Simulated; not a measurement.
# C3H5NSi: structure from calculated spectroscopic constants

These gas-phase data were calculated for one isomer of C3H5NSi at PBE0-D3(BJ)/def2-SVP (harmonic, unscaled wavenumbers; equilibrium rotational constants with average atomic masses):

```
rotational constants            : 6.259, 2.873, 2.016 GHz
all wavenumbers above 1500 cm⁻¹ : 3270, 3162, 2377, 2258, 2256, 2246, 1677
```

Candidates:

(1) `C=C([SiH3])C#N`, a singlet
(2) `N#C/C=C/[SiH3]`, a singlet
(3) `N#C/C=C\[SiH3]`, a singlet

Q: Which candidate do the data belong to? Where the bands don't settle it, estimate the moments of inertia from typical bond lengths.

A: Candidate (1). The rotational constants decide: (2) would give 31.55, 1.438, 1.398 GHz; (3) would give 8.123, 2.347, 1.86 GHz.

The same quantities for all candidates:

|  | rotational constants (GHz) | wavenumbers above 1500 cm⁻¹ | E above the lowest, PBE0-D3(BJ)/def2-SVP (kcal/mol) |
| --- | --- | --- | --- |
| (1) | 6.259, 2.873, 2.016 | 3270, 3162, 2377, 2258, 2256, 2246, 1677 | 0.0 |
| (2) | 31.55, 1.438, 1.398 | 3182, 3176, 2387, 2250, 2241, 2238, 1684 | 0.4 |
| (3) | 8.123, 2.347, 1.86 | 3188, 3171, 2387, 2274, 2238, 2238, 1679 | 0.8 |

Harmonic stretches to hydrogen usually lie a few per cent above observed fundamentals. Programs: an electronic-structure code.

Cost: 6 timed runs behind this (inputs of 10 atoms) took 13 to 90 s of wall time each (median 78 s), on 2 threads of Arm Neoverse V2. Launch command: `dft run input.yaml --threads 2 --pin off --max-ram 5220MiB --events-out events.jsonl --progress --plain --runs-dir runs`. The hosts were shared, and the program was a development build.
